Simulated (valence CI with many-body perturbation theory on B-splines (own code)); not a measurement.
# Which ion has this spectrum?

A relativistic CI+MBPT calculation for an atom or ion with 33 electrons gives these levels (eV):

```tsv
J	Parity	E	g
3/2	odd	0.0	1.32
3/2	even	298.9	0.78
5/2	even	482.9	1.19
5/2	odd	800.5	0.84
7/2	odd	859.9	1.13
3/2	odd	938.4	1.45
5/2	odd	947.2	1.18
1/2	odd	959.6	0.64
5/2	even	1151.6	1.45
1/2	even	1179.0	2.00
3/2	even	1180.4	1.18
5/2	even	1234.6	0.96
3/2	even	1236.6	0.88
1/2	even	1236.7	0.19
```

The energies are calculated, and their last digits are not significant.

**Question.** Which is it?
A. Fl81+
B. Ds77+
C. Cn79+
D. Rg78+

**Answer.** C. Cn79+, ground level (4s^2 4p1/2^2 4p3/2) J=3/2.

Cost: a run of the calculation behind this took 4.4 min (wall time) on one thread of Arm Neoverse V2. The host was shared, so the time is rough.
